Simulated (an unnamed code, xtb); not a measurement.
One start, two levels: C2H8Ga2 (intended: SMILES [CH3][GaH][CH2][GaH2]), torsions set: C1-Ga2-C3-Ga4 = -120 deg, H5-C1-Ga2-C3 = 60 deg, Ga2-C3-Ga4-H11 = 0 deg.

```xyz
12

C     -2.2076     0.6580     0.2957
Ga    -0.7730    -0.7548     0.1493
C      1.0999    -0.2633     0.7450
Ga     2.3835    -0.4212    -0.6712
H     -1.9532     1.5416    -0.3097
H     -3.1905     0.2365     0.0482
H     -2.2406     0.9943     1.3595
H     -0.8254    -1.6281    -1.2626
H      1.1075     0.7279     1.2126
H      1.3480    -0.9916     1.5597
H      1.8246    -0.9209    -2.1517
H      3.4267     0.8218    -0.9748
```
Charge 0, spin multiplicity 1.

With GFN2-xTB (xtb 6.7.1) the first stationary point (minimum) lies 15.6 kcal/mol below the start; the intended bonds are there; point group C1.

### Question
What does B3LYP (VWN5)-D3(BJ)/def2-TZVP, restricted in the unnamed code give from the same start?

### Answer
The same connectivity: the first stationary point (minimum) lies 25.3 kcal/mol below the start; the intended bonds are there; point group C1.
Bonds (Å): C1–Ga2 1.982, C1–H5 1.094, C1–H6 1.093, C1–H7 1.090, Ga2–C3 1.980, Ga2–H8 1.579, C3–Ga4 1.967, C3–H9 1.093, C3–H10 1.092, Ga4–H11 1.574, Ga4–H12 1.575; angles (°): Ga2–C1–H5 109.8, Ga2–C1–H6 110.5, Ga2–C1–H7 112.1, H5–C1–H6 106.9, H5–C1–H7 108.6, H6–C1–H7 108.8, C1–Ga2–C3 120.3, C1–Ga2–H8 120.6, C3–Ga2–H8 119.0, Ga2–C3–Ga4 114.0, Ga2–C3–H9 107.2, Ga2–C3–H10 108.2, Ga4–C3–H9 108.0, Ga4–C3–H10 108.6 (the first ones only).  Bonds are judged by distance (1.2 times the sum of covalent radii, 1.32 for bridging hydrogen, 1.5 where pieces are held stiffly; atoms across a flat four-ring of two O, N, S or halogen bridges, and doubly bridged s-block atoms, are not joined).
